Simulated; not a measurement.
Species: AlH (charge 0, triplet: the excited ³Π state; the ground state is the ¹Σ⁺ singlet). SMILES: [AlH]
Structure (B3LYP-D3(BJ)/def2-TZVP minimum search):
```xyz
2

Al     0.0000     0.0000    -0.1147
H      0.0000     0.0000     1.4914
```
Charge 0, spin multiplicity 3.

**Question.** Give the harmonic wavenumbers at B3LYP-D3(BJ)/def2-TZVP (finite differences of forces, unscaled).

**Answer.** 1736 cm⁻¹. Zero-point energy 2.5 kcal/mol.

**Question.** From these and the geometry, give the ideal-gas thermochemistry at 298.15 K and 1 atm (rigid rotor, harmonic oscillator).

**Answer.** Point group C∞v, rotational symmetry number 1. Rotational constants 201.6, 201.6 GHz. S(trans) 35.92, S(rot) 8.80, S(vib) 0.00, S(elec, spin only) 2.18, S 46.9 cal/(mol K). H(298) - H(0) 2.07 kcal/mol; G - E(el) -9.4 kcal/mol. S and G leave out the twofold orbital degeneracy of the ³Π state.
